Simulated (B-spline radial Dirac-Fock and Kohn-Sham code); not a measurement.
## X-ray scattering factor of Hf⁶⁶⁺

System: Hf⁶⁶⁺, [He] 2s2 2p2.

The run's input, task.json:

```json
{"items": [{
  "Z": 72,
  "q": 66,
  "cfg": [[1, 0, 2], [2, 0, 2], [2, 1, 2]],
  "A": 180,
  "rrms": 5.347,
  "do": ["scatter"],
  "s": [0.0, 0.04, 0.06, 0.07, 0.09, 0.11, 0.14, 0.18, 0.22, 0.28, 0.35, 0.44, 0.55, 0.69, 0.86, 1.08, 1.36, 1.7, 2.14, 2.68, 3.36, 4.22],
  "pz": [0, 0.1, 0.2, 0.3, 0.4, 0.5, 0.6, 0.8, 1.0, 1.2, 1.4, 1.6, 1.8, 2.0, 2.5, 3.0, 4.0, 5.0, 7.0, 10.0, 15.0, 20.0, 30.0, 40.0, 60.0, 100.0],
  "hv_scatter": [1000, 2000, 5000, 10000, 17479.3, 30000, 100000, 200000]
}]}
```

Command: `python xray_run.py task.json out`

Model: Dirac-Fock densities. Program: an atomic code on a B-spline grid. f₀ is the Fourier transform of the spherical electron density, S the Waller-Hartree incoherent function, and s = sin θ/λ. The electron scattering factor follows from the Mott-Bethe formula f_e = 0.023934 Å⁻¹·(Z − f₀)/s².

```
s (Å⁻¹)     f₀      S  f_e (Å)
      0  6.000  0.000        –
   0.04  6.000  0.000  987.282
   0.06  5.999  0.001  438.795
   0.07  5.999  0.001  322.381
   0.09  5.998  0.002  195.022
   0.11  5.998  0.003  130.554
   0.14  5.996  0.006   80.599
   0.18  5.994  0.009   48.759
   0.22  5.991  0.014   32.642
   0.28  5.985  0.023   20.153
   0.35  5.976  0.035   12.900
   0.44  5.963  0.055    8.164
   0.55  5.942  0.086    5.227
   0.69  5.909  0.135    3.322
   0.86  5.859  0.207    2.140
   1.08  5.780  0.321    1.359
   1.36  5.657  0.497    0.858
    1.7  5.477  0.748    0.551
   2.14  5.203  1.116    0.349
   2.68  4.822  1.602    0.224
   3.36  4.308  2.211    0.144
   4.22  3.665  2.894    0.092
```

f₀ starts at the number of electrons, 6. The sum of ⟨r²⟩ over the electrons is 0.02635 bohr². For an ion f_e diverges as s goes to zero, because of the net charge.

Values without a named source are computed, but for edge energies of neutral atoms, which are taken from tables.
